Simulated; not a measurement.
Minus the highest occupied eigenvalue as an estimate of the ionisation energy, Md40+ to Md59+. The LB94 potential has the -1/r tail that LDA and GGA lack but no energy functional. Calculated with a radial shooting solver on a logarithmic mesh with Libxc functionals: Dirac Kohn-Sham, LB94 model potential, spin-unpolarised, spherical densities, finite nucleus; open shells fill j = l - 1/2 first; Fermi nuclear charge, rms radius 5.89 fm (estimated from 0.836 A^(1/3) + 0.57 fm).

[
 {"species": "Md40+", "configuration": "[Kr] 4d10 4f14 5s1", "HOMO": "5s1/2", "-e(HOMO) (eV)": "1693.1", "<r> (bohr)": "0.507", "IE, NIST (eV)": "1660", "kind": "theory"},
 {"species": "Md41+", "configuration": "[Kr] 4d10 4f14", "HOMO": "4f7/2", "-e(HOMO) (eV)": "1984.9", "<r> (bohr)": "0.289", "IE, NIST (eV)": "1840", "kind": "theory"},
 {"species": "Md42+", "configuration": "[Kr] 4d10 4f13", "HOMO": "4f7/2", "-e(HOMO) (eV)": "2061.0", "<r> (bohr)": "0.286", "IE, NIST (eV)": "1930", "kind": "theory"},
 {"species": "Md43+", "configuration": "[Kr] 4d10 4f12", "HOMO": "4f7/2", "-e(HOMO) (eV)": "2138.2", "<r> (bohr)": "0.284", "IE, NIST (eV)": "2020", "kind": "theory"},
 {"species": "Md44+", "configuration": "[Kr] 4d10 4f11", "HOMO": "4f7/2", "-e(HOMO) (eV)": "2216.4", "<r> (bohr)": "0.281", "IE, NIST (eV)": "2110", "kind": "theory"},
 {"species": "Md45+", "configuration": "[Kr] 4d10 4f10", "HOMO": "4f7/2", "-e(HOMO) (eV)": "2295.7", "<r> (bohr)": "0.279", "IE, NIST (eV)": "2200", "kind": "theory"},
 {"species": "Md46+", "configuration": "[Kr] 4d10 4f9", "HOMO": "4f7/2", "-e(HOMO) (eV)": "2376.0", "<r> (bohr)": "0.276", "IE, NIST (eV)": "2290", "kind": "theory"},
 {"species": "Md47+", "configuration": "[Kr] 4d10 4f8", "HOMO": "4f7/2", "-e(HOMO) (eV)": "2457.4", "<r> (bohr)": "0.274", "IE, NIST (eV)": "2390", "kind": "theory"},
 {"species": "Md48+", "configuration": "[Kr] 4d10 4f7", "HOMO": "4f7/2", "-e(HOMO) (eV)": "2539.8", "<r> (bohr)": "0.272", "IE, NIST (eV)": "2480", "kind": "theory"},
 {"species": "Md49+", "configuration": "[Kr] 4d10 4f6", "HOMO": "4f5/2", "-e(HOMO) (eV)": "2648.7", "<r> (bohr)": "0.266", "IE, NIST (eV)": "2580", "kind": "theory"},
 {"species": "Md50+", "configuration": "[Kr] 4d10 4f5", "HOMO": "4f5/2", "-e(HOMO) (eV)": "2734.2", "<r> (bohr)": "0.263", "IE, NIST (eV)": "2680", "kind": "theory"},
 {"species": "Md51+", "configuration": "[Kr] 4d10 4f4", "HOMO": "4f5/2", "-e(HOMO) (eV)": "2820.7", "<r> (bohr)": "0.261", "IE, NIST (eV)": "2760", "kind": "theory"},
 {"species": "Md52+", "configuration": "[Kr] 4d10 4f3", "HOMO": "4f5/2", "-e(HOMO) (eV)": "2908.2", "<r> (bohr)": "0.259", "IE, NIST (eV)": "2860", "kind": "theory"},
 {"species": "Md53+", "configuration": "[Kr] 4d10 4f2", "HOMO": "4f5/2", "-e(HOMO) (eV)": "2996.7", "<r> (bohr)": "0.257", "IE, NIST (eV)": "2950", "kind": "theory"},
 {"species": "Md54+", "configuration": "[Kr] 4d10 4f1", "HOMO": "4f5/2", "-e(HOMO) (eV)": "3086.3", "<r> (bohr)": "0.255", "IE, NIST (eV)": "3050", "kind": "theory"},
 {"species": "Md55+", "configuration": "[Kr] 4d10", "HOMO": "4d5/2", "-e(HOMO) (eV)": "3509.1", "<r> (bohr)": "0.282", "IE, NIST (eV)": "3513", "kind": "theory"},
 {"species": "Md56+", "configuration": "[Kr] 4d9", "HOMO": "4d5/2", "-e(HOMO) (eV)": "3591.3", "<r> (bohr)": "0.280", "IE, NIST (eV)": "3592", "kind": "theory"},
 {"species": "Md57+", "configuration": "[Kr] 4d8", "HOMO": "4d5/2", "-e(HOMO) (eV)": "3674.2", "<r> (bohr)": "0.279", "IE, NIST (eV)": "3675", "kind": "theory"},
 {"species": "Md58+", "configuration": "[Kr] 4d7", "HOMO": "4d5/2", "-e(HOMO) (eV)": "3757.8", "<r> (bohr)": "0.277", "IE, NIST (eV)": "3762", "kind": "theory"},
 {"species": "Md59+", "configuration": "[Kr] 4d6", "HOMO": "4d5/2", "-e(HOMO) (eV)": "3841.9", "<r> (bohr)": "0.276", "IE, NIST (eV)": "3845", "kind": "theory"}
]

Reference values: NIST Atomic Spectra Database (exp. = measured, semi-emp. = semi-empirical, theory = theoretical value adopted there). Spin polarisation and multiplet splitting are left out.

Beside tabulated values, note that spin-unpolarised runs miss the spin-polarisation part of the exchange energy of open shells.

Time and hardware: 20 timed runs behind this took 0.1 to 0.14 s of wall time each (median 0.12 s), on one thread (processor not recorded).
